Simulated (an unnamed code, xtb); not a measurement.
Final energies of C2H6Cl2Si (drawn as ClC[SiH2]CCl), multiplicity 1 in kcal/mol relative to the start "torsions set: Cl1-C2-Si3-C4 = 0 deg, C2-Si3-C4-Cl5 = -60 deg", each level at its own relaxed geometry (xtb for GFN2-xTB, else the unnamed code in def2-TZVP; the unnamed code runs restricted). A star marks a level that ends at another structure (bonds, symmetry or shape) than PBE0. A few starts can't show that the lowest structure is among them.

The structure taken as zero, at PBE0/def2-TZVP:

```xyz
11

Cl    -1.0269    -2.2133     0.5304
C     -1.3234    -0.7193    -0.4051
Si     0.3120     0.1427    -0.7548
C      1.1330     0.6321     0.8657
Cl     0.0861     1.7827     1.7462
H     -1.9890    -0.0893     0.1855
H     -1.8378    -1.0036    -1.3233
H      1.2070    -0.7844    -1.4960
H      0.0580     1.3632    -1.5648
H      2.0940     1.1209     0.7035
H      1.2873    -0.2319     1.5126
```
Charge 0, spin multiplicity 1.

Some of these ends are very flat (a mode under 20 cm⁻¹), so their symmetry is not resolved and earns no star.

| start | ends at PBE0 as | GFN2-xTB | PBE | PBE0 |
|---|---|---|---|---|
| force-field geometry of the drawing | same bonds (Cs); against the zero: another conformation or arrangement | 1.5 | 2.6 | [?] |
| torsions set: Cl1-C2-Si3-C4 = 120 deg, C2-Si3-C4-Cl5 = 180 deg | same bonds (C1); against the zero: another conformation, C–Si–C–Cl torsions 59/179° against 62° | -0.1 | 0.7 | 0.7 |
| torsions set: Cl1-C2-Si3-C4 = 0 deg, C2-Si3-C4-Cl5 = -60 deg | same bonds (C2) | 0.0 | 0.0 | 0.0 |
| flat 2D drawing with 0.05 A of noise | same bonds (C2); against the zero: nearly the same geometry | 0.2* | 2.6* | 0.0 |

Task: Estimate the withheld PBE0 energies.

Result: 
- force-field geometry of the drawing, PBE0: 2.7

* flat 2D drawing with 0.05 A of noise, GFN2-xTB: same bonds (C2v); against PBE0: another conformation, C–Si–C–Cl torsions 180° against 62°.
* flat 2D drawing with 0.05 A of noise, PBE: same bonds (Cs); against PBE0: another conformation or arrangement.

flat 2D drawing with 0.05 A of noise at PBE0: On the way the run lingered on a plateau 3.82 kcal/mol above its end.
